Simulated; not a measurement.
One start relaxed at several levels (unnamed code in def2-TZVP; correlated levels with the program's default frozen cores; the program runs unrestricted): CH4Si, multiplicity 3.

```xyz
6

C      1.2652    -0.3407    -0.5618
Si    -0.4244    -0.0227     0.0029
H      1.9993     0.2130     0.1415
H     -0.6377    -0.5456     1.3784
H     -1.4149    -0.6971    -0.9325
H     -0.7875     1.3931    -0.0284
```
Charge 0, spin multiplicity 3.

MP2 started from a stationary point reached with r2SCANh/def2-TZVP; CCSD(T) started from a stationary point reached with r2SCANh/def2-TZVP. Bonds are judged by distance (1.2 times the sum of covalent radii, 1.32 for bridging hydrogen, 1.5 where pieces are held stiffly; atoms across a flat four-ring of two O, N, S or halogen bridges, and doubly bridged s-block atoms, are not joined).

The multiplicity alone is fixed; the levels may sit in different spatial states.

```json
[
 {"level": "r2SCANh", "first stationary point": "minimum", "lowering from it (kcal/mol)": "0.0", "final structure": "same bonds", "point group": "Cs", "C–Si bonds (Å)": "1.809", "C–H bonds (Å)": "1.077", "Si–H bonds (Å)": "1.483 to 1.486", "lowest mode (cm⁻¹)": "103", "rough cost (core-s, shared machine)": "100"},
 {"level": "CAM-B3LYP", "first stationary point": "minimum", "lowering from it (kcal/mol)": "0.0", "final structure": "same bonds", "point group": "Cs", "C–Si bonds (Å)": "1.804", "C–H bonds (Å)": "1.076", "Si–H bonds (Å)": "1.479 to 1.482", "lowest mode (cm⁻¹)": "103", "rough cost (core-s, shared machine)": "100"},
 {"level": "MP2", "first stationary point": "minimum", "lowering from it (kcal/mol)": "0.0", "final structure": "same bonds", "point group": "Cs", "C–Si bonds (Å)": "1.824", "C–H bonds (Å)": "1.077", "Si–H bonds (Å)": "1.476 to 1.480", "lowest mode (cm⁻¹)": "126", "rough cost (core-s, shared machine)": "200 (from a pre-relaxed start)"},
 {"level": "CCSD(T)", "first stationary point": "minimum", "lowering from it (kcal/mol)": "0.0", "final structure": "same bonds", "point group": "Cs", "C–Si bonds (Å)": "[?]", "C–H bonds (Å)": "[?]", "Si–H bonds (Å)": "[?]", "lowest mode (cm⁻¹)": "[?]", "rough cost (core-s, shared machine)": "2000 (from a pre-relaxed start)"}
]
```

Task: Estimate the withheld CCSD(T) entries.

Result: 
- CCSD(T), C–Si bonds (Å): 1.825
- CCSD(T), C–H bonds (Å): 1.081
- CCSD(T), Si–H bonds (Å): 1.481 to 1.484
- CCSD(T), lowest mode (cm⁻¹): 111

r2SCANh: At the end point <S²> = 2.02.
CAM-B3LYP: At the end point <S²> = 2.01.
MP2: At this level the state lies 52.2 kcal/mol above the end found at multiplicity 1. That run moved a hydrogen from Si to C and ended as silene, H2C=SiH2, so the figure compares two isomers and is not the singlet–triplet gap of HC–SiH3.
MP2, CCSD(T): At the end point <S²> of the reference = 2.02.
